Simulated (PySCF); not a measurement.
Q: What does the PBE0-D3(BJ)/def2-SVP structure of InChI=1S/C3H7ClGe/c4-5-2-1-3-5/h5H,1-3H2 look like in three dimensions?

A: 
```
atom  x, y, z in Å
Cl1   -0.899    1.103   -2.827
Ge2   -0.863    0.746   -0.684
C3    -0.540   -1.106   -0.106
C4     0.550   -0.544    0.843
C5     0.892    0.826    0.202
H6    -2.045    1.534   -0.091
H7    -0.108   -1.673   -0.944
H8    -1.338   -1.704    0.355
H9     0.124   -0.388    1.847
H10    1.420   -1.210    0.968
H11    1.141    1.646    0.890
H12    1.686    0.745   -0.556
```

Orientation and origin are arbitrary. Atoms count from 1 in this order. The 4-membered ring Ge2–C3–C4–C5 has internal angles of 76.1° to 102.9°; it is puckered, 0.14 Å rms from its mean plane, widest ring torsion 21°. Ge2 (germanium bonded to 2 C, Cl and H) has angles from 76.1° to 119.7°.

Bonds between heavy atoms (Å): Cl1–Ge2 2.173, Ge2–C3 1.967, C3–C4 1.550, C4–C5 1.551, Ge2–C5 1.968.

Method used: PBE0-D3(BJ)/def2-SVP geometry optimisation, gas phase (PySCF 2.14.0).

Point group: Cs (tolerance 0.08 Å). Whether it is a minimum is left open (no frequencies). The numbers are those of one conformer (Cl1–Ge2–C3–C4 130°, Ge2–C3–C4–C5 -21°, C3–C4–C5–Ge2 21°, Cl1–Ge2–C5–C4 -130°).

The PBE0-D3(BJ)/def2-SVP geometry optimisation behind this (12 atoms in its input) took 64 s of wall time on one thread of Arm Neoverse V1, with a peak memory of 0.51 GiB. The host was shared with other jobs.
